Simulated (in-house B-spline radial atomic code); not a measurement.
**wB97X excitations of Og⁶⁺**

Method: wB97X. Computed with an all-electron radial atomic-structure program (B-spline basis): linear response of the closed shell [Rn] 5f14 6d10 7s2 with the functional's adiabatic kernel; scalar-relativistic (spin-free one-electron X2C), finite nucleus, no spin-orbit coupling, no double excitations, S, P, D and F terms only; shells from n = 5 respond. Only terms of natural parity with L up to 3 were computed.

The configuration is carried over from the isoelectronic series.

Spin-orbit coupling is strong here, so these LS terms don't match observed levels.

Command:
```bash
python run_td.py task.json out
```
Settings (radii: box in bohr, nucleus in fm):
```
Z                        118
electrons                112
configuration            [Rn] 5f14 6d10 7s2
hamiltonian              x2c
method                   wb97x
box_radius               14.35
rms_radius               6.13519
intervals                69
```

Time taken, with all properties: 5.4 s on 1 thread of Intel(R) Xeon(R) Platinum 8488C (Sapphire Rapids) (shared host).

The lowest states, in the order of their Tamm-Dancoff energies; the method's threshold (minus the highest occupied level) is 91.33 eV. Labels give the largest channel, * marks a mixed state, and oscillator strengths are full-response dipole values. Semilocal kernels can invert the small singlet-triplet splittings of Rydberg terms. Energies in eV:

```csv
state,full response,Tamm-Dancoff,oscillator strength
7s → 7p 3P,?,?,-
7s → 7p 1P,27.415,27.698,1.57
6d → 7p 3P,36.99,37.03,-
6d → 7p 3F,37.15,37.19,-
6d → 7p 1F,37.77,37.78,-
6d → 7p 1P,?,?,?
7s → 6f 3F,42.65,42.68,-
7s → 6f 1F,43.57,43.61,-
7s → 8s 3S,46.33,46.35,-
7s → 8s 1S,47.04,47.08,-
```

Where does 7s → 7p 3P lie?

At 25.267 eV in full response, 25.320 eV in Tamm-Dancoff.

Where does 6d → 7p 1P lie?

At 39.02 eV in full response, 39.15 eV in Tamm-Dancoff, oscillator strength 1.62.

How large is the singlet-triplet splitting of 7s → 7p (P terms) in Tamm-Dancoff?

2.38 eV, from the unrounded values.

What polarisabilities and dispersion coefficient does the method give?

Dipole 4.827 bohr³, quadrupole 7.951 bohr⁵, C6 32.13 hartree·bohr⁶ for two such species.
